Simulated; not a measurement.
Problem. The mean radii <r> (bohr) of the occupied orbitals of an atom or ion are listed with their occupations. Method: non-relativistic Kohn-Sham, LDA (Slater exchange, Perdew-Wang correlation), spin-unpolarised, spherical densities, point nucleus; computed with a radial shooting solver on a logarithmic mesh with Libxc functionals.

orbital  occ.      <r>
1s          2  0.01609
2s          2  0.06659
2p          6  0.05611
3s          2   0.1559
3p          5   0.1466

Name the element and its charge.

Solution. Z = 94, plutonium, charge +77: Pu77+ in [Ne] 3s2 3p5. The 1s radius gives Z: for a bare nucleus <r> = 1.5/Z, 0.01596 bohr for Z = 94, and screening makes it slightly larger (0.01609 here). The occupations add up to 17, and the charge is Z minus that.

The run behind this took 0.05 s (wall time) on one thread (processor not recorded).
